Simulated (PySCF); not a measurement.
This PySCF input asks for the NMR shieldings of `N#CCCO[Si@H]([SiH3])C#N`, C₄H₈N₂OSi₂; the geometry comes from GFN2-xTB.

```python
import basis_set_exchange as bse
import numpy as np
from pyscf import gto, dft
from pyscf.prop import nmr

atoms = """
N     3.077245    1.970557   -0.755737
C     2.772753    1.097772   -0.084530
C     2.369130   -0.014213    0.738980
C     1.289532   -0.839173    0.028671
O     0.128141   -0.076911   -0.085189
Si   -1.253848   -0.374145   -0.889273
Si   -2.512548    1.465780   -0.323115
C    -1.967087   -1.988228   -0.234637
N    -2.398951   -2.951335    0.213505
H     1.969863    0.373988    1.679822
H     3.239578   -0.640668    0.947446
H     1.076964   -1.745873    0.608369
H     1.641623   -1.141809   -0.964828
H    -0.965751   -0.758518   -2.281494
H    -3.799032    1.353288   -1.014955
H    -2.787160    1.559653    1.114253
H    -1.887450    2.721863   -0.740802
"""
names = dict.fromkeys(["N", "C", "O", "Si", "H"], "pcSseg-1")
basis = {el: gto.basis.parse(bse.get_basis(n, elements=[el], fmt="nwchem")) for el, n in names.items()}
mol = gto.M(atom=atoms, basis=basis, charge=0, verbose=0)
mf = dft.RKS(mol, xc="PBE0")
mf.grids.level = 2
mf.grids.alignment = dft.numint.BLKSIZE   # the property module wants whole blocks of grid points
mf.conv_tol = 1e-9
mf.kernel()

calc = nmr.RKS(mf)   # GIAO
C = mf.mo_coeff
Co = C[:, mf.mo_occ > 0]
resp = mf.gen_response(singlet=True, hermi=2)
def vind(x):   # induced exchange potential for any number of trial vectors
    d = np.einsum("pi,xij,qj->xpq", C, 2 * x.reshape(-1, C.shape[1], Co.shape[1]), Co, optimize=True)
    return np.einsum("xpq,pi,qj->xij", resp(d - d.transpose(0, 2, 1)), C, Co, optimize=True).ravel()
mo1, _ = nmr.rhf.solve_mo1(calc, with_cphf=vind)
sigma = calc.kernel(mo1)
for i, s in enumerate(sigma):   # ppm
    w = np.linalg.eigvalsh((s + s.T) / 2)
    print("%2d %-2s iso %8.1f  s11 %8.1f  s22 %8.1f  s33 %8.1f" % (i, mol.atom_pure_symbol(i), w.mean(), *w))
```

**Question.** What does it print?

**Answer.** 
```
 0 N  iso    -34.2  s11   -209.1  s22   -197.9  s33    304.3
 1 C  iso     63.9  s11    -53.1  s22    -46.3  s33    291.0
 2 C  iso    164.5  s11    152.6  s22    162.6  s33    178.2
 3 C  iso    120.0  s11     93.2  s22    107.9  s33    158.9
 4 O  iso    302.9  s11    285.6  s22    299.0  s33    324.1
 5 Si iso    387.5  s11    297.4  s22    393.1  s33    471.9
 6 Si iso    463.1  s11    444.7  s22    467.7  s33    476.7
 7 C  iso     61.8  s11    -53.2  s22    -50.5  s33    289.1
 8 N  iso    -98.3  s11   -298.1  s22   -278.0  s33    281.2
 9 H  iso     29.0  s11     25.5  s22     27.6  s33     34.0
10 H  iso     29.4  s11     24.3  s22     27.8  s33     36.3
11 H  iso     27.5  s11     21.9  s22     28.4  s33     32.1
12 H  iso     27.8  s11     23.3  s22     27.7  s33     32.5
13 H  iso     26.3  s11     23.4  s22     24.6  s33     30.8
14 H  iso     28.3  s11     25.0  s22     25.9  s33     34.1
15 H  iso     27.9  s11     24.8  s22     26.0  s33     32.9
16 H  iso     28.0  s11     24.4  s22     26.3  s33     33.3
```

These numbers come from an equivalent density-fitted implementation of the same equations, which agrees with the script to about 0.01 ppm for H and up to a few tenths of a ppm for heavy atoms, so last digits may differ.

**Question.** Turn these shieldings into chemical shifts. Scale: ¹⁵N (267.73 ppm) against NH3; ¹³C (186.93 ppm), ²⁹Si (349.16 ppm), ¹H (31.72 ppm) vs TMS; ¹⁷O (336.08 ppm) against H2O (reference shieldings calculated alike).

**Answer.** Averaging equivalent atoms: N 8: 366.0; N 0: 302.0; C 7: 125.1; C 1: 123.1; C 3: 66.9; C 2: 22.4; O 4: 33.2; Si 5: -38.3; Si 6: -113.9; H 13: 5.42; H 11: 4.25; H 12: 3.91; H 14/15/16: 3.62; H 9: 2.68; H 10: 2.28 ppm. Experimental scales use liquid or dissolved standards, which lie at an offset from isolated NH3 (liquid NH3: subtract about 20 ppm) and H2O (liquid H2O: subtract about 36 ppm). Unscaled 15N shifts of sp2 nitrogen come out 20 to 40 ppm too high even then.

Size and cost of the density-fitted run: 207 basis functions, 81 s wall time on 1 thread of an Arm Neoverse N1, shared host; peak memory 0.93 GiB.
